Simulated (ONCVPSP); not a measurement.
lead (Pb): ONCV pseudisation with PBE, scalar-relativistic reference atom.

ONCVPSP 4.0.1 was run on this input:

```
# ATOM AND REFERENCE CONFIGURATION
# atsym  z   nc   nv     iexc    psfile
  Pb 82.00   13    2        4      upf
#
#   n    l    f
    1    0    2.00
    2    0    2.00
    2    1    6.00
    3    0    2.00
    3    1    6.00
    3    2   10.00
    4    0    2.00
    4    1    6.00
    4    2   10.00
    4    3   14.00
    5    0    2.00
    5    1    6.00
    5    2   10.00
    6    0    2.00
    6    1    2.00
#
# PSEUDOPOTENTIAL AND OPTIMIZATION
# lmax
    2
#
#   l,   rc,      ep,       ncon, nbas, qcut
    0    2.05    0.00    4    7    3.40
    1    2.80    0.00    4    8    3.20
    2    2.15    0.10    3    6    5.00
#
# LOCAL POTENTIAL
# lloc, lpopt,  rc(5),   dvloc0
    0    5    2.05    0.00
#
# VANDERBILT-KLEINMAN-BYLANDER PROJECTORs
# l, nproj, debl
    0    0    1.10
    1    2    0.40
    2    2    0.60
#
# MODEL CORE CHARGE
# icmod, fcfact, rcfact
    3    1.75    1.70
#
# LOG DERIVATIVE ANALYSIS
# epsh1, epsh2, depsh
   -2.00    5.00    0.02
#
# OUTPUT GRID
# rlmax, drl
    6.00    0.01
#
# TEST CONFIGURATIONS
# ncnf
    4
# nvcnf
#   n    l    f
    2
    6    0    2.00
    6    1    1.00
#
    2
    6    0    2.00
    6    1    0.00
#
    2
    6    0    1.00
    6    1    0.00
#
    2
    6    0    0.00
    6    1    4.00
#
```

Command:

```bash
oncvpsp.x < Pb.dat > Pb.out
```

Resulting log (shortened: citation, most of the input echo, consistency checks and plot data are left out):

```
ONCVPSP  (Optimized Norm-Conservinng Vanderbilt PSeudopotential)
scalar-relativistic version 4.0.1

#   n    l    f        energy (Ha)
    1    0    2.00    -3.2390345E+03
    2    0    2.00    -5.7932867E+02
    2    1    6.00    -4.9682245E+02
    3    0    2.00    -1.3906926E+02
    3    1    6.00    -1.1541788E+02
    3    2   10.00    -9.1324673E+01
    4    0    2.00    -3.1486560E+01
    4    1    6.00    -2.3737587E+01
    4    2   10.00    -1.4776623E+01
    4    3   14.00    -4.8836788E+00
    5    0    2.00    -5.2978488E+00
    5    1    6.00    -3.1543832E+00
    5    2   10.00    -7.7824862E-01
    6    0    2.00    -4.4247095E-01
    6    1    2.00    -1.2853929E-01

Reference configufation results
  iterations    22
  all-electron total energy (Ha)   -2.08819075D+04

Begin loop to  construct optimized pseudo wave functions
and semi-local pseudopoentials for all angular momenta

Calculating optimized projector #   1

 for l=   0

    Fraction of norm inside rc  0.417604
    Optimizing pswf for qcut=   3.40 a_B^-1,  ecut=   5.77 Ha
    Residual kinetic energy error=  2.36D-03 Ha
 ERROR pspot:  first pseudo wave function has node,          program will stop
 ERROR pspot: try changing psp parameters for this l
```

The run stopped because the optimised pseudo-wave of the first projector has a node, so the radial equation cannot be inverted for a potential.

The run took about 0.21 s on one core of a shared server CPU.
